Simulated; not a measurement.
Reactions of C2H9BOSi, SMILES `CB(C)O[SiH3]`.

Calculated with an electronic-structure code (gas phase, PBE0-D4/def2-TZVP geometries, no zero-point term in ΔE). CBS: MP2 limit from def2 TZ/QZ plus the TZ coupled-cluster correction, frozen cores. This one scheme is used for every species. Functionals use def2-TZVPP. For Mg outer-core shells are correlated without core-valence functions, which leaves a few kJ/mol of doubt a bond. One conformer a species, not always the lowest.

| reaction | PBE-D4 (kJ/mol) | MP2/CBS(def2) (kJ/mol) | r2SCAN-D4 (kJ/mol) | ωB97M-V (kJ/mol) |
| --- | --- | --- | --- | --- |
| `CB(C)O[SiH3]` + `C#C[SiH2]CN` → `CB(N)O[SiH3]` + `C#C[SiH2]CC` | -150 | -159 | -155 | -154 |
| `CB(C)O[SiH3]` + `O[BH][AlH2]` → `[AlH2][BH]O[SiH3]` + `CB(C)O` | 1 | 1 | 2 | 2 |
| `CB(C)O[SiH3]` + `N[SiH3]` → `CB(C)N[SiH3]` + `O[SiH3]` | 6 | 7 | 11 | 11 |
| `CB(C)O[SiH3]` + `OB(S)Cl` → `CB(Cl)O[SiH3]` + `CB(O)S` | -19 | -21 | -20 | -20 |
| `CB(C)O[SiH3]` + H₂O → `CB(C)O` + `O[SiH3]` | -6 | 0 | -5 | -5 |
| `CB(C)O[SiH3]` + `[CH3][Mg][OH]` → `[CH3][Mg][O][SiH3]` + `CB(C)O` | -42 | -42 | -42 | -40 |
| `CB(C)O[SiH3]` + `O=CO` → `CB(C)OC=O` + `O[SiH3]` | 33 | 28 | 31 | 30 |
| `CB(C)O[SiH3]` + `[NH2][Mg][O][SiH3]` → `CB(C)N` + `[SiH3][O][Mg][O][SiH3]` | -88 | -98 | -91 | -88 |
| `CB(C)O[SiH3]` + `[OH][Al]([OH])[SH]` → `[OH][Al]([SH])[O][SiH3]` + `CB(C)O` | -29 | -28 | -30 | -29 |
| `CB(C)O[SiH3]` + `O[Si]S` → `[SiH3]O[Si]S` + `CB(C)O` | -19 | -19 | -19 | -18 |

Task: Give the CCSD(T)/CBS values in the same order. (Estimate.)

Result: Computed: -155, 1, 9, -21, 0, -43, 28, -96, -29, -19 kJ/mol.

Largest T1 diagnostic: 0.016, for `O=CO`.

Wall-clock times of runs on species here (3 to 15 atoms): PBE-D4/def2-TZVPP single point (25 runs), 0.25 to 5.5 s each; r2SCAN-D4/def2-TZVPP single point (25 runs), 0.45 to 9 s each; PBE0-D4/def2-TZVP relaxation (25 runs), 0.8 s to 5 min each; PBE0-D4/def2-TZVP vibrational analysis (22 runs), 0.8 s to 5.7 min each. They ran on 2 to 4 threads of various AMD EPYC, Arm Neoverse and Intel Xeon processors (where recorded). Some hosts were shared, so the times are rough. The program was a development build.
